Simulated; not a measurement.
Reaction (isomerisation): `BNC(C)C` → `CBN(C)C`

Gas-phase electronic energies from the program, PBE0-D4/def2-TZVP geometries. CCSD(T)/CBS is the MP2 limit (def2-TZVPP, def2-QZVPP) plus CCSD(T) − MP2 in def2-TZVPP, frozen cores. Functionals use def2-TZVPP. One conformer a species, not always the lowest.

| level | ΔE (kcal/mol) |
| --- | --- |
| BLYP-D4 | -0.9 |
| PBE0-D4 | -0.6 |
| r2SCANh-D4 | -0.4 |
| r2SCAN0-D4 | -0.2 |
| r2SCANh | -0.4 |
| r2SCAN0 | -0.3 |
| LC-ωPBE | -0.2 |
| CCSD/def2-TZVPP | 0.6 |

Task: What does CCSD(T)/CBS give? (Best estimate.)

Result: the program gave: +0.6 kcal/mol. The listed levels differ from it by -1.5, -1.2, -1.0, -0.8, -1.0, -0.9, -0.8, 0.0 kcal/mol.

Largest T1 diagnostic among the species: 0.012.

At CCSD(T), def2-SVP lies +0.8 kcal/mol from the extrapolated value and def2-TZVPP −0.1 kcal/mol. From BLYP to BHLYP (50 % exact exchange), in def2-TZVPP and without D4, ΔE moves by +1.0 kcal/mol. Leaving LDA and LC-ωPBE aside and taking each functional with its dispersion term where it has one, the values, not all of them listed here, spread over 1.4 kcal/mol, from PBE-D4 to ωB97X-V.

CCSD(T)/CBS has its own doubt, a few kJ/mol and more with outer-core shells, so smaller differences from it don't rank the levels.

Wall times of runs on species here (15 atoms): BLYP-D4/def2-TZVPP single point (2 runs), 2.2 to 4.6 s each on 2 to 4 threads; CCSD(T)/def2-TZVPP single point (2 runs), 10 s to 11 min each on 2 to 4 threads, plus one NVIDIA H100 GPU for one of the runs. The processor was Arm Neoverse V2 (where recorded). Some hosts and some GPUs were shared with other jobs. The program was a development build.
